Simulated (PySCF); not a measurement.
# Ionisation energy of Lr⁹²⁺ by level of theory

Lr⁹²⁺ [Ne] 3s1 [3s1/2^1, M_J = 1/2] → Lr⁹³⁺ [Ne], as a difference of total energies. All numbers are calculated (PySCF 2.14, the two-component X2C-1e Hamiltonian, in an even-tempered Gaussian basis (17 s from 44 bohr⁻², ratio 2.4; 15 p from 57 bohr⁻², ratio 2.4; 4 d from 180 bohr⁻², ratio 2.6; 4 f from 270 bohr⁻², ratio 2.6)). Correlated levels: 1s2 frozen; the 50 highest virtual spinors dropped. "Screened" scales the spin-orbit matrix elements by Boettger's factors to mimic the two-electron term; Breit and QED terms are absent.

| method | ionisation energy (eV) |
| --- | --- |
| GHF (spin-free) | 16278.3 |
| GMP2 (spin-free) | 16279.3 |
| GHF (screened spin-orbit) | 16272.4 |
| GMP2 (screened spin-orbit) | 16273.4 |

Breit and QED terms and the two-electron picture change are absent.

For comparison: 16200 ± 400 eV (theoretical estimate listed by NIST; NIST Atomic Spectra Database, ionization energies).
